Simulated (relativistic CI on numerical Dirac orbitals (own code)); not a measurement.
**Level scheme of Fr45+**

Computed by Dirac-Coulomb-Breit CI, KLI orbitals optimised for each configuration, a model potential for QED, unscaled Slater integrals (own radial code, finite nucleus).

Configurations in the expansion (outside the closed core [Ar] 3d10): 4s²4p⁶4d⁶, 4s²4p⁶4d⁵4f, 4s²4p⁵4d⁷, 4s²4p⁴4d⁸, 4s4p⁶4d⁷, 4s4p⁶4d⁶4f, 4p⁶4d⁸, 4s4p⁵4d⁸, 4s²4p⁶4d⁵5s, 4s²4p⁶4d⁵5d, 4s²4p⁴4d⁷5s, 4s²4p⁶4d⁴5s², 4s4p⁶4d⁶5s, 4s²4p⁶4d⁵6s, 4p⁶4d⁷5s, 4p⁶4d⁷5p. Levels of other configurations are missing.

The lowest level is 4s²4p⁶4d⁶ ³F4, with 42 % of that term; Hund's rules for 4s²4p⁶4d⁶ give ⁵D with J = 4, of which the calculation keeps J, while another term leads.

```csv
No.,Configuration,Term,J,E (cm⁻¹),%,Next component (%),Landé g,Lifetime (s)
1,4s²4p⁶4d⁶,³F,4,0,42,28 ⁵D,1.236,
2,4s²4p⁶4d⁶,³P,2,28226,39,22 ³D,1.257,1.53e+02
3,4s²4p⁶4d⁶,³P,0,99867,55,31 ¹S,,3.98e-01
4,4s²4p⁶4d⁶,⁵D,3,307915,60,26 ³F,1.335,1.32e-06
5,4s²4p⁶4d⁶,⁵D,4,315281,46,23 ³H,1.184,1.47e-06
6,4s²4p⁶4d⁶,⁵D,1,325412,45,32 ³P,1.267,1.17e-06
7,4s²4p⁶4d⁶,³G,5,352042,62,38 ³H,1.130,6.53e-06
8,4s²4p⁶4d⁶,³H,6,355915,65,34 ¹I,1.103,1.76e-02
9,4s²4p⁶4d⁶,³F,2,373362,47,24 ³P,0.994,2.21e-06
10,4s²4p⁶4d⁶,³D,3,381762,33,25 ³G,1.071,3.44e-06
11,4s²4p⁶4d⁶,³P,0,414697,63,31 ¹S,,8.58e-05
12,4s²4p⁶4d⁶,³P,1,434634,68,26 ³D,1.230,2.95e-06
13,4s²4p⁶4d⁶,³D,2,438574,30,23 ¹D,1.117,1.42e-05
14,4s²4p⁶4d⁶,¹G,4,438726,46,25 ³G,1.053,7.17e-05
15,4s²4p⁶4d⁶,³F,3,444929,56,38 ¹F,1.058,5.59e-06
16,4s²4p⁶4d⁶,⁵D,2,638497,65,24 ³P,1.433,6.27e-07
17,4s²4p⁶4d⁶,⁵D,0,649110,65,34 ¹S,,5.61e-07
18,4s²4p⁶4d⁶,³H,4,668257,42,35 ³F,1.103,7.82e-07
19,4s²4p⁶4d⁶,⁵D,3,678039,33,21 ³D,1.204,8.34e-07
20,4s²4p⁶4d⁶,³H,5,689266,62,38 ³G,1.091,1.36e-06
21,4s²4p⁶4d⁶,¹I,6,707479,66,34 ³H,1.051,2.28e-06
22,4s²4p⁶4d⁶,³F,3,712192,42,38 ³G,0.979,1.22e-06
23,4s²4p⁶4d⁶,³D,1,716534,51,40 ³P,0.985,9.88e-07
24,4s²4p⁶4d⁶,¹G,4,732069,49,35 ³G,1.047,1.60e-06
25,4s²4p⁶4d⁶,³F,2,733104,35,32 ³P,1.053,1.39e-06
26,4s²4p⁶4d⁶,³F,2,777851,66,19 ³P,0.887,9.12e-07
27,4s²4p⁶4d⁶,³F,4,800692,61,34 ¹G,1.153,1.46e-06
28,4s²4p⁶4d⁶,¹D,2,866815,77,10 ³P,1.030,1.59e-06
29,4s²4p⁶4d⁶,¹S,0,935394,79,19 ³P,,1.17e-06
30,4s²4p⁶4d⁶,³P,1,996999,59,41 ⁵D,1.495,3.87e-07
31,4s²4p⁶4d⁶,¹G,4,1054316,36,23 ³F,1.031,5.70e-07
32,4s²4p⁶4d⁶,³P,2,1073669,30,26 ¹D,1.178,5.90e-07
33,4s²4p⁶4d⁶,³F,3,1083853,37,24 ¹F,1.065,6.25e-07
34,4s²4p⁶4d⁶,³P,0,1382537,61,24 ¹S,,3.10e-07
35,4s²4p⁶4d⁵4f,³H°,4,2011897,17,16 ³G°,1.075,4.08e-10
36,4s²4p⁵4d⁷,⁵G°,6,2014894,62,31 ³H°,1.260,8.35e-11
37,4s²4p⁶4d⁵4f,³F°,3,2021046,15,15 ³G°,1.097,1.74e-10
38,4s²4p⁵4d⁷,³G°,5,2035298,39,32 ⁵F°,1.233,3.83e-11
39,4s²4p⁶4d⁵4f,³F°,2,2043897,20,15 ³D°,1.083,3.15e-10
40,4s²4p⁵4d⁷,³D°,3,2047552,42,13 ³F°,1.244,4.52e-11
41,4s²4p⁵4d⁷,³P°,0,2049531,56,34 ¹S°,,7.59e-11
42,4s²4p⁶4d⁵4f,⁵D°,1,2057912,22,19 ³D°,1.151,1.24e-10
43,4s²4p⁶4d⁵4f,³H°,5,2066341,17,17 ³G°,1.095,1.42e-10
44,4s²4p⁵4d⁷,³P°,2,2072901,23,17 ³D°,1.198,2.02e-11
45,4s²4p⁶4d⁵4f,⁵D°,0,2083292,40,37 ³P°,,1.37e-09
46,4s²4p⁵4d⁷,³F°,4,2092705,26,15 ⁵D°,1.206,3.01e-11
47,4s²4p⁵4d⁷,³P°,2,2133149,32,28 ¹D°,1.236,5.07e-11
48,4s²4p⁵4d⁷,³F°,4,2139261,42,19 ⁵D°,1.228,3.65e-11
49,4s²4p⁶4d⁵4f,⁵G°,6,2161216,29,25 ³H°,1.217,3.09e-09
50,4s²4p⁵4d⁷,³D°,3,2175383,25,15 ⁵P°,1.297,3.21e-12
51,4s²4p⁶4d⁵4f,³F°,4,2184665,15,13 ⁵F°,1.218,4.26e-12
52,4s²4p⁵4d⁷,³D°,3,2186601,43,12 ³F°,1.236,2.79e-11
53,4s²4p⁵4d⁷,³P°,1,2205081,19,14 4s²4p⁶4d⁵4f ⁵D°,1.363,3.78e-12
54,4s²4p⁶4d⁵4f,³G°,5,2219592,17,15 ³H°,1.109,4.75e-12
55,4s²4p⁵4d⁷,³D°,1,2223278,22,22 ¹P°,1.101,2.39e-11
56,4s²4p⁶4d⁵4f,³D°,2,2228315,17,16 ⁵D°,1.202,4.72e-12
57,4s²4p⁶4d⁵4f,³G°,3,2229310,19,14 ³F°,1.099,4.85e-12
58,4s²4p⁶4d⁵4f,³D°,1,2304139,28,25 ⁵F°,0.789,5.73e-12
59,4s²4p⁶4d⁵4f,⁵F°,4,2308014,19,19 ⁵I°,1.071,1.03e-09
60,4s²4p⁶4d⁵4f,⁷F°,3,2311799,19,17 ³G°,1.111,2.44e-10
61,4s²4p⁶4d⁵4f,⁷F°,2,2322187,19,16 ³F°,1.095,3.84e-11
62,4s²4p⁶4d⁵4f,³P°,0,2324015,31,25 ⁷F°,,1.74e-10
63,4s²4p⁶4d⁵4f,⁵I°,5,2335480,26,19 ³H°,1.036,3.44e-10
64,4s²4p⁶4d⁵4f,³D°,1,2336452,29,24 ⁷F°,0.939,1.58e-11
65,4s²4p⁶4d⁵4f,³K°,6,2339264,26,25 ³I°,1.010,1.66e-09
66,4s²4p⁵4d⁷,⁵G°,5,2344141,37,9 4s²4p⁶4d⁵4f ⁵F°,1.194,9.37e-11
67,4s²4p⁵4d⁷,⁵G°,5,2345053,18,13 4s²4p⁶4d⁵4f ³I°,1.138,9.03e-11
68,4s²4p⁶4d⁵4f,⁵G°,3,2348465,21,18 ⁵H°,0.955,3.92e-11
69,4s²4p⁶4d⁵4f,³G°,4,2351913,18,17 ⁵H°,1.103,1.40e-10
70,4s²4p⁶4d⁵4f,⁵G°,2,2352780,43,16 ³F°,0.755,2.12e-10
```

Energies count from the lowest computed level; ° marks odd parity; lifetimes are radiative, by E1, M1, E2, M2 decay to levels of this space only.

The mean weight of the leading LS term, summed over parents, in these 70 levels is 39 %, and that of the leading jj configuration (from the same eigenvectors) 86 %, so jj coupling describes them better and the LS labels are nominal.

At this charge energies of transitions that change n are usually good to better than 1 %, and those within a shell (Δn = 0) to a few per cent.

LS names give the leading component of a level, which can be under half, so a name can repeat, a term be missing and a line seem to break the LS rules.

The run behind this took 2.3 s of wall time on one thread (processor not recorded).
